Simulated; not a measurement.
Reaction (formal exchange of groups at the Si–O bond): `O[SiH2]O[Si](O)(O)O` + `FCBr` → `O[SiH2]C(F)Br` + orthosilicic acid

Computed with an electronic-structure code on PBE0-D4/def2-TZVP structures; ΔE is electronic, products minus reactants. CBS: MP2 limit from def2 TZ/QZ plus the TZ coupled-cluster correction, frozen cores. This one scheme is used for every species. DFT in def2-TZVPP. B3LYP here is the variant with VWN-RPA as its local correlation; programs differ in this. For Br outer-core shells are correlated without core-valence functions, which leaves a few kJ/mol of doubt a bond. Scalar relativity is left out up to krypton. Each species was taken in one conformer, which may not be the lowest.

| level | ΔE (eV) |
| --- | --- |
| B3LYP | 1.52 |
| HF/CBS(def2) | 1.76 |

Question: What does CCSD(T)/CBS give? (An estimate is asked.)

Answer: The calculation gave: +1.51 eV. The listed levels differ from it by 0.01, 0.25 eV.

Largest T1 diagnostic among the species: 0.012.

In def2-TZVPP, CCSD(T) changes the Hartree–Fock value by −0.19 eV (the triples alone add −0.03 eV) and MP2 changes it by −0.18 eV. From PBE to PBE0 (25 % exact exchange), in def2-TZVPP and without D4, ΔE moves by +0.08 eV.

CCSD(T)/CBS has its own doubt, a few kJ/mol and more with outer-core shells, so smaller differences from it don't rank the levels.

Wall times of runs on species here (5 to 13 atoms): PBE0-D4/def2-TZVPP single point (4 runs), 0.85 to 5 s each on 2 to 4 threads, plus one NVIDIA H100 GPU for one of the runs; PBE0-D4/def2-TZVP vibrational analysis (2 runs), 14 s to 4.1 min each on 2 threads. They ran on AMD EPYC 7R13 or Arm Neoverse V1 (where recorded). Some hosts and some GPUs were shared, and the program was a development build.
